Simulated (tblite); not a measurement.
A geometry optimisation, step by step.

C5H8B (doublet state).
Atom-mapped SMILES: `[BH:1]1[CH2:2][CH:3]=[C:4][CH2:5][CH2:6]1` (hydrogens: H7 on B1; H8, H9 on C2; H10 on C3; H11, H12 on C5; H13, H14 on C6)
Bond orders are those of one Lewis drawing.

Computed with GFN2-xTB (tblite), gas phase: L-BFGS steps from a force-field or distance-geometry start until the largest atomic force falls under 0.01 eV/Å. 6 of its 79 geometries are shown.

Step 0: E = -431.9498 eV, largest atomic force 2.730 eV/Å
```
atom  x, y, z in Å  |  force x, y, z in eV/Å
B1      0.125    1.268    0.264   -0.753  -0.104  -1.163
C2      1.374    0.519   -0.380    0.221   0.213   1.111
C3      1.330   -0.978   -0.115   -2.091  -1.536   0.105
C4      0.156   -1.632   -0.028    1.213   2.414  -0.395
C5     -1.166   -0.928   -0.146   -0.033  -1.045  -0.317
C6     -1.175    0.392    0.631    0.824   0.650   0.658
H7     -0.018    2.428    0.044    0.253  -0.248   0.472
H8      1.397    0.703   -1.460    0.119   0.035   0.174
H9      2.314    0.924    0.073   -0.469  -0.284  -0.567
H10     2.244   -1.530   -0.023    0.339   0.058   0.015
H11    -1.358   -0.720   -1.231    0.095  -0.218   0.697
H12    -1.978   -1.591    0.220    0.302   0.315  -0.232
H13    -1.159    0.180    1.734   -0.198   0.134  -0.828
H14    -2.087    0.965    0.395    0.180  -0.383   0.271
```

Step 16: E = -432.2778 eV, largest atomic force 0.153 eV/Å
```
atom  x, y, z in Å  |  force x, y, z in eV/Å
B1      0.079    1.288    0.132   -0.073   0.012   0.038
C2      1.370    0.530   -0.343    0.002   0.022  -0.025
C3      1.297   -0.978   -0.110    0.059  -0.056   0.031
C4      0.139   -1.564   -0.072   -0.150  -0.016  -0.026
C5     -1.193   -0.956   -0.163    0.015  -0.111  -0.032
C6     -1.164    0.418    0.548    0.000  -0.007  -0.029
H7      0.071    2.458    0.207   -0.014  -0.001   0.013
H8      1.473    0.680   -1.422    0.051   0.068  -0.082
H9      2.287    0.923    0.097    0.069   0.023   0.036
H10     2.232   -1.506   -0.013    0.057  -0.006  -0.004
H11    -1.453   -0.825   -1.221   -0.011   0.004   0.060
H12    -1.958   -1.601    0.279    0.001   0.014   0.052
H13    -1.037    0.240    1.624   -0.034  -0.013  -0.017
H14    -2.142    0.891    0.436    0.027   0.067  -0.015
```

Step 31: E = -432.2908 eV, largest atomic force 0.103 eV/Å
```
atom  x, y, z in Å  |  force x, y, z in eV/Å
B1      0.086    1.283    0.133    0.062   0.012  -0.005
C2      1.396    0.544   -0.345   -0.033  -0.039   0.033
C3      1.296   -0.973   -0.149    0.050   0.014  -0.045
C4      0.136   -1.553   -0.114    0.015  -0.048   0.014
C5     -1.210   -0.977   -0.144    0.068  -0.077   0.003
C6     -1.171    0.419    0.521    0.017   0.081  -0.011
H7      0.073    2.451    0.253   -0.002  -0.035  -0.005
H8      1.559    0.732   -1.415   -0.021   0.016   0.078
H9      2.301    0.908    0.153   -0.077   0.009  -0.016
H10     2.232   -1.510   -0.073   -0.026   0.002  -0.032
H11    -1.546   -0.895   -1.184    0.003   0.021   0.029
H12    -1.921   -1.623    0.379   -0.030   0.000   0.005
H13    -1.104    0.274    1.607    0.029   0.005  -0.020
H14    -2.127    0.917    0.355   -0.055   0.039  -0.029
```

Step 47: E = -432.2981 eV, largest atomic force 0.015 eV/Å
```
atom  x, y, z in Å  |  force x, y, z in eV/Å
B1      0.091    1.281    0.136    0.007  -0.003  -0.008
C2      1.404    0.544   -0.320    0.003  -0.010  -0.002
C3      1.301   -0.979   -0.202    0.001  -0.002   0.003
C4      0.142   -1.559   -0.131   -0.005   0.007   0.005
C5     -1.208   -0.996   -0.110   -0.006   0.000  -0.003
C6     -1.182    0.433    0.493    0.001  -0.001   0.007
H7      0.085    2.447    0.268   -0.004   0.003  -0.008
H8      1.611    0.788   -1.369    0.012   0.001   0.007
H9      2.286    0.882    0.232   -0.011   0.009   0.003
H10     2.234   -1.523   -0.201    0.001   0.002  -0.005
H11    -1.590   -0.959   -1.135   -0.009   0.010  -0.005
H12    -1.889   -1.630    0.467   -0.001  -0.007   0.002
H13    -1.158    0.340    1.586    0.008  -0.004   0.008
H14    -2.128    0.929    0.265    0.001  -0.006  -0.004
```

Step 62: E = -432.3003 eV, largest atomic force 0.066 eV/Å
```
atom  x, y, z in Å  |  force x, y, z in eV/Å
B1      0.079    1.281    0.091   -0.046   0.022   0.012
C2      1.409    0.541   -0.309   -0.032   0.055   0.016
C3      1.296   -0.982   -0.236   -0.016   0.014   0.031
C4      0.135   -1.557   -0.152    0.028  -0.014   0.007
C5     -1.215   -0.997   -0.099   -0.011   0.028   0.007
C6     -1.181    0.434    0.503    0.005  -0.011  -0.002
H7      0.052    2.452    0.162    0.014  -0.014  -0.030
H8      1.722    0.811   -1.325   -0.008   0.019   0.018
H9      2.230    0.870    0.337    0.028  -0.046  -0.013
H10     2.226   -1.531   -0.269    0.005  -0.017  -0.003
H11    -1.615   -0.957   -1.117   -0.031   0.008  -0.013
H12    -1.883   -1.633    0.488    0.002  -0.005   0.012
H13    -1.117    0.345    1.595    0.016  -0.023  -0.035
H14    -2.140    0.922    0.307    0.045  -0.018  -0.007
```

Step 78: E = -432.3060 eV, largest atomic force 0.009 eV/Å
```
atom  x, y, z in Å  |  force x, y, z in eV/Å
B1      0.056    1.288    0.011    0.003   0.002  -0.004
C2      1.418    0.549   -0.257    0.001   0.004  -0.002
C3      1.282   -0.977   -0.290   -0.001   0.000   0.001
C4      0.119   -1.546   -0.216    0.004  -0.001   0.003
C5     -1.227   -0.994   -0.091   -0.003   0.004   0.001
C6     -1.163    0.435    0.522    0.001  -0.001  -0.002
H7     -0.022    2.451   -0.121   -0.004   0.004   0.003
H8      1.896    0.878   -1.186   -0.003  -0.006   0.006
H9      2.132    0.799    0.535   -0.003  -0.001  -0.001
H10     2.204   -1.532   -0.386    0.005  -0.002  -0.003
H11    -1.688   -0.948   -1.083   -0.004  -0.004   0.002
H12    -1.857   -1.632    0.535    0.001  -0.002  -0.004
H13    -1.010    0.320    1.602   -0.001  -0.002  -0.001
H14    -2.139    0.909    0.402    0.003   0.004   0.001
```

**Question.** Summarise the path.

**Answer.** The energy falls by 34.37 kJ/mol from step 0 to step 78; nine tenths of that is first reached at step 13. It falls at every step. The largest force goes from 2.730 to 0.009 eV/Å. Among the bonds C3=C4 changes most, from 1.346 to 1.297 Å; the atoms move by 0.308 Å rms after alignment.

**Question.** Follow the three bonds and two angles with the largest change from start to end.

**Answer.** 
| step | E above end (kJ/mol) | largest force (eV/Å) | C3=C4 (Å) | C4–C5 (Å) | B1–C6 (Å) | C3–C4–C5 (°) | B1–C6–H14 (°) |
| --- | --- | --- | --- | --- | --- | --- | --- |
| 0 | 34.37 | 2.730 | 1.346 | 1.502 | 1.611 | 122.3 | 109.6 |
| 3 | 10.18 | 0.430 | 1.303 | 1.457 | 1.573 | 127.7 | 110.3 |
| 7 | 6.42 | 0.344 | 1.298 | 1.474 | 1.578 | 127.5 | 111.9 |
| 10 | 4.41 | 0.238 | 1.302 | 1.466 | 1.579 | 128.2 | 114.8 |
| 14 | 3.14 | 0.145 | 1.298 | 1.467 | 1.574 | 128.7 | 116.7 |
| 17 | 2.57 | 0.092 | 1.299 | 1.466 | 1.572 | 128.3 | 115.7 |
| 20 | 2.33 | 0.095 | 1.300 | 1.464 | 1.570 | 128.7 | 115.1 |
| 24 | 2.07 | 0.077 | 1.299 | 1.468 | 1.571 | 129.2 | 115.1 |
| 27 | 1.85 | 0.062 | 1.299 | 1.465 | 1.572 | 129.5 | 115.0 |
| 31 | 1.46 | 0.103 | 1.298 | 1.465 | 1.575 | 130.2 | 114.3 |
| 34 | 1.17 | 0.079 | 1.298 | 1.464 | 1.576 | 130.4 | 114.2 |
| 37 | 0.94 | 0.052 | 1.298 | 1.463 | 1.572 | 130.5 | 114.1 |
| 41 | 0.83 | 0.041 | 1.298 | 1.464 | 1.571 | 131.0 | 114.0 |
| 44 | 0.79 | 0.033 | 1.298 | 1.463 | 1.571 | 130.8 | 114.3 |
| 47 | 0.76 | 0.015 | 1.298 | 1.463 | 1.571 | 130.8 | 114.2 |
| 51 | 0.74 | 0.018 | 1.298 | 1.463 | 1.572 | 130.9 | 114.1 |
| 54 | 0.72 | 0.027 | 1.298 | 1.463 | 1.572 | 130.7 | 114.2 |
| 58 | 0.67 | 0.027 | 1.298 | 1.464 | 1.572 | 131.0 | 114.1 |
| 61 | 0.59 | 0.061 | 1.298 | 1.462 | 1.573 | 131.2 | 114.4 |
| 64 | 0.45 | 0.049 | 1.298 | 1.463 | 1.572 | 131.0 | 114.6 |
| 68 | 0.22 | 0.070 | 1.297 | 1.462 | 1.571 | 131.2 | 114.5 |
| 71 | 0.07 | 0.044 | 1.297 | 1.460 | 1.573 | 131.6 | 114.9 |
| 75 | 0.01 | 0.021 | 1.297 | 1.460 | 1.573 | 131.7 | 115.0 |
| 78 | 0.00 | 0.009 | 1.297 | 1.460 | 1.573 | 131.7 | 114.9 |

The cost below is that of the whole relaxation. Time: 0.35 s of wall time. Hardware: an Arm Neoverse V1 with one thread, on a shared host.
